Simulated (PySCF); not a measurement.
Members of one series of related molecules.

All values: CAM-B3LYP/def2-SVPD (PySCF) at PBE0-D3(BJ)/def2-SVP geometries, gas phase, one conformer each. Core orbitals are frozen in the response; Δα² is half the sum of the squared differences of the principal polarisabilities. The calculation is non-relativistic, for germanium too. Dipoles and anisotropies that the point group forbids are given as zero.

**Question.** Rank by dipole moment, highest first.
A. `[F:1][C:2]([F:3])=[C:4]([F:5])[CH:6]1[CH2:7][CH2:8]1` with C2–C4–C6–C7 148°
B. `[CH2:1]1[CH2:2][CH:3]1[CH:4]1[CH2:5][CH2:6]1` with C2–C3–C4–C5 109° (bicyclopropyl)
C. `[GeH3:1][O:2][CH:3]1[CH2:4][CH2:5]1` with Ge1–O2–C3–C4 -149°
D. `[N:1]#[C:2][CH2:3][CH:4]1[CH2:5][CH2:6]1` with C2–C3–C4–C5 154° (cyclopropylacetonitrile)
E. `[CH2:1]=[C:2]([CH3:3])[CH:4]1[CH2:5][CH2:6]1` with C1–C2–C4–C5 20°
F. `[CH3:1][NH:2][CH:3]1[CH2:4][CH2:5]1` with C1–N2–C3–C4 -87°

**Answer.** D (4.21 D), A (2.21 D), C (1.25 D), F (0.95 D), E (0.57 D), B (0.00 D).

**Question.** Rank by mean static polarisability, highest first.
A. `C1C(C1)C(F)(F)F`
B. `FC(F)(F)SC1CC1`
C. `C=C(C)C1CC1`
D. `C1(CC1)C(=O)N`
E. `FC(F)=C(F)C1CC1`
F. `c1csc(C2CC2)c1`

**Answer.** F (14.26 Å³), C (10.53 Å³), B (10.16 Å³), E (9.10 Å³), D (8.56 Å³), A (7.16 Å³).

**Question.** Rank by vertical ionisation energy (ΔSCF), highest first.
A. `c1csc(C2CC2)c1`
B. `CNC1CC1`
C. `[GeH3][O]C1CC1`
D. `C1CC1C1CC1`
E. `N#CCC1CC1`
F. `NC(=O)C1CC1`

**Answer.** E (11.03 eV), F (9.81 eV), C (9.50 eV), D (9.37 eV), B (8.78 eV), A (8.16 eV).

All values together:

```tsv
SMILES	formula	μ (D)	HOMO (eV)	LUMO (eV)	α (Å³)	Δα (Å³)	electrons	α per electron (Å³)	ΔSCF removal energy (eV)
CNC1CC1	C4H9N	0.95	-7.89	1.56	8.44	1.79	40	0.211	8.78
FC(F)(F)C1CC1	C4H5F3	2.62	-10.71	1.35	7.16	0.98	56	0.128	11.66
FB(F)C1CC1	C3H5BF2	2.13	-10.36	1.09	6.97	1.43	46	0.151	–
C=C(C)C1CC1	C6H10	0.57	-8.26	1.38	10.53	2.95	46	0.229	9.02
OB(O)C1CC1	C3H7BO2	1.36	-9.70	0.65	8.20	1.81	46	0.178	–
C1CC1C1CC1	C6H10	0.00	-8.62	1.66	10.07	2.47	46	0.219	9.37
[GeH3][O]C1CC1	C3H8GeO	1.25	-8.75	0.93	10.21	2.45	66	0.155	9.50
N#CCC1CC1	C5H7N	4.21	-10.19	1.12	8.96	3.28	44	0.204	11.03
FC(F)(F)SC1CC1	C4H5F3S	2.66	-8.87	0.96	10.16	3.03	72	0.141	9.77
NC(=O)C1CC1	C4H7NO	3.79	-8.95	1.21	8.56	2.59	46	0.186	9.81
c1csc(C2CC2)c1	C7H8S	0.77	-7.53	0.69	14.26	6.84	66	0.216	8.16
FC(F)=C(F)C1CC1	C5H5F3	2.21	-8.25	1.15	9.10	4.36	62	0.147	9.16
```

Conformers: `[CH3:1][NH:2][CH:3]1[CH2:4][CH2:5]1` with C1–N2–C3–C4 -87°; `[F:1][B:2]([F:3])[CH:4]1[CH2:5][CH2:6]1` with F1–B2–C4–C5 -148°; `[CH2:1]=[C:2]([CH3:3])[CH:4]1[CH2:5][CH2:6]1` with C1–C2–C4–C5 20°; `[OH:1][B:2]([OH:3])[CH:4]1[CH2:5][CH2:6]1` with H–O1–B2–O3 0°, O1–B2–O3–H 180°, O1–B2–C4–C5 34°; `[CH2:1]1[CH2:2][CH:3]1[CH:4]1[CH2:5][CH2:6]1` with C2–C3–C4–C5 109°; `[GeH3:1][O:2][CH:3]1[CH2:4][CH2:5]1` with Ge1–O2–C3–C4 -149°; `[N:1]#[C:2][CH2:3][CH:4]1[CH2:5][CH2:6]1` with C2–C3–C4–C5 154°; `[F:1][C:2]([F:3])([F:4])[S:5][CH:6]1[CH2:7][CH2:8]1` with C2–S5–C6–C7 -73°; `[NH2:1][C:2](=[O:3])[CH:4]1[CH2:5][CH2:6]1` with N1–C2–C4–C5 147°; `[cH:1]1[cH:2][s:3][c:4]([CH:5]2[CH2:6][CH2:7]2)[cH:8]1` with S3–C4–C5–C6 -37°; `[F:1][C:2]([F:3])=[C:4]([F:5])[CH:6]1[CH2:7][CH2:8]1` with C2–C4–C6–C7 148°.

A dash marks a removal energy that wasn't run or isn't settled.

**Question.** By how much does the ΔSCF value exceed −ε(HOMO) over the species that have both?

**Answer.** By 0.63 to 0.96 eV, 0.82 eV on average, over 10 species.

Time and hardware: 12 timed runs behind this (TDDFT CAM-B3LYP/def2-SVPD; inputs of 11 to 16 atoms) took 48 s to 2.7 min of wall time each (median 91 s), on one thread of various AMD EPYC, Arm Neoverse and Intel Xeon processors (where recorded). Some hosts were shared, so the times are rough.
